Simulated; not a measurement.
Values are calculated unless marked as measured or tabulated.
Correlation energies from several functionals, in hartree. Species: Rn [Rn]; N4+ [He] 2s1. Level of theory: non-relativistic Kohn-Sham, exchange-only PBE, spin-polarised, spherical densities, point nucleus (a radial shooting solver on a logarithmic mesh with Libxc functionals). Every spin shell is full or empty, so the densities are truly spherical. Functionals are evaluated on that one density, not self-consistently.

| functional | Rn | N4+ |
|---|---|---|
| PW92 | -8.9884 | -0.21461 |
| VWN5 | -9.0239 | -0.21564 |
| Wigner | -4.6446 | -0.11385 |
| Chachiyo | -8.8918 | -0.21098 |
| LYP | -4.6668 | -0.074518 |
| P86 | -5.9793 | -0.065680 |
| PW91 | -5.7026 | -0.069467 |
| OP (B88) | -4.5763 | -0.078154 |
| SCAN | -5.3434 | -0.055974 |
| r2SCAN | -5.3636 | -0.056074 |
| B95 | -6.6030 | -0.077193 |

Timing: of two timed runs behind this, the shorter took 0.11 s of wall time and the longer 0.43 s, on one thread (processor not recorded).
